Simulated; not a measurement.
All-electron atom: Lv in [Rn] 5f14 6d10 7s2 7p4 (a chosen configuration; the ground configuration is not known). Calculated with a radial shooting solver on a logarithmic mesh with Libxc functionals: scalar-relativistic Kohn-Sham, HCTH/407, spin-polarised, spherical densities, finite nucleus; open shells are filled with parallel spins first (spin-orbit coupling, left out, can overturn this in heavy ions); Fermi nuclear charge, rms radius 6.12 fm (estimated from 0.836 A^(1/3) + 0.57 fm).

Normalised radial functions P(r) = r R(r), r in bohr:

```
   r/bohr * 7s up (the largest magnitude, 0.844, reaches the edge; | marks zero)
0.0005084                             | *
0.0005966                             | *
0.0007001                             | *
0.0008216                             | *
0.0009719                             | *
 0.001141                             | *
 0.001338                             |  *
 0.001571                             |  *
 0.001843                             |  *
 0.002163                             |  *
 0.002538                             |  *
 0.002979                             |  *
 0.003496                             |  *
 0.004135                             |  *
 0.004853                             | *
 0.005695                             | *
 0.006683                             |*
 0.007842                             |*
 0.009203                             *
   0.0108                            *|
  0.01267                           * |
  0.01487                          *  |
  0.01759                          *  |
  0.02065                         *   |
  0.02423                         *   |
  0.02843                          *  |
  0.03337                           * |
  0.03916                            *|
  0.04595                             |*
  0.05392                             |  *
  0.06328                             |    *
  0.07485                             |    *
  0.08784                             |   *
   0.1031                             |*
    0.121                          *  |
    0.142                       *     |
   0.1666                      *      |
   0.1955                       *     |
   0.2294                            *|
   0.2692                             |    *
   0.3185                             |         *
   0.3737                             |        *
   0.4386                             |   *
   0.5147                        *    |
    0.604                 *           |
   0.7088              *              |
   0.8318                   *         |
   0.9761                            *|
    1.145                             |          *
    1.355                             |                    *
     1.59                             |                          *
    1.866                             |                          *
     2.19                             |                      *
     2.57                             |                 *
    3.016                             |           *
    3.539                             |      *
    4.153                             |  *
    4.873                             |*
    5.765                             |*
    6.765                             *
    7.939                             *
    9.316                             *
    10.93                             *
```

7s up: eigenvalue -22.146 eV, 6 radial nodes at r = 0.00920, 0.0414, 0.109, 0.234, 0.470, 0.983 bohr, <r> = 1.96 bohr, 90 % of the charge inside 2.81 bohr.

Time and hardware: the run behind this needed 0.58 s of wall time on one thread (processor not recorded).
